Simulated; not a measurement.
Results of a calculation; reference values are marked as such.
All-electron atom: Es61+ in [Kr] 4d1 5p1 (not the ground configuration).

Code: a radial shooting solver on a logarithmic mesh with Libxc functionals. Model: scalar-relativistic Kohn-Sham, RPBE, spin-unpolarised, spherical densities, point nucleus.

Energy parts (hartree):
part                       energy
total                 -30729.5841
kinetic                38206.6205
electron-nucleus      -73843.6115
Hartree                 5298.3449
exchange-correlation    -390.9380

Orbitals (lengths in bohr, moments of r in powers of bohr):
orbital  occ.  eigenvalue (hartree)  <1/r>
1s          2             -5255.962  142.0
2s          2             -1119.156  33.48
2p          6             -927.3602  26.58
3s          2             -383.0698  12.39
3p          6             -330.2073  10.50
3d         10             -291.3808  9.642
4s          2             -180.9524  5.950
4p          6             -161.5478  5.242
4d          1             -146.0878  4.862
5p          1             -95.69331  3.106

The highest occupied level is 5p at -2603.9 eV. Summed over all electrons, <r^2> = 1.374 bohr^2, which gives a Langevin (diamagnetic) susceptibility term of -1.09 x 10^-6 cm^3/mol.

The run behind this took 0.12 s on one thread (processor not recorded).
